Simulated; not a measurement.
Wavefunction ladder for `[OH][GaH][CH]=S`

Z-matrix (Å, degrees):
```
Ga
C 1 1.972
O 1 1.788 2 113.0
H 1 1.558 2 125.4 3 179.9
S 2 1.612 1 120.8 3 -178.7
H 2 1.093 1 120.3 3 1.1
H 3 0.959 1 115.0 2 179.8
```

Charge 0, multiplicity 1. Correlated methods include outer-core shells of Ga, which these sets cover unevenly. Scalar relativity is left out up to krypton. Geometry: relaxed with PBE0-D4/def2-TZVP. It is one conformer, not always the lowest. Frozen core, restricted reference.

| basis | HF (Eh) | MP2 corr. |
| --- | --- | --- |
| def2-SVP | -2434.77969 | -0.65902 |
| def2-TZVPP | -2435.31002 | -0.79697 |
| def2-QZVPP | -2435.36718 | -1.08907 |

Q: Estimate the CCSD correlation energy and the (T) correction in each basis where they were run (hartree).

A: 
| basis | CCSD corr. | (T) |
| --- | --- | --- |
| def2-SVP | -0.67859 | -0.02345 |
| def2-TZVPP | -0.81643 | -0.03786 |

Wall-clock times of runs on this molecule (7 atoms): PBE0-D4/def2-SVP single point, 1 s; PBE0-D4/def2-TZVP vibrational analysis, 87 s. They ran on 2 threads of Intel Xeon Platinum 8488C. The hosts were shared, and the program was a development build.
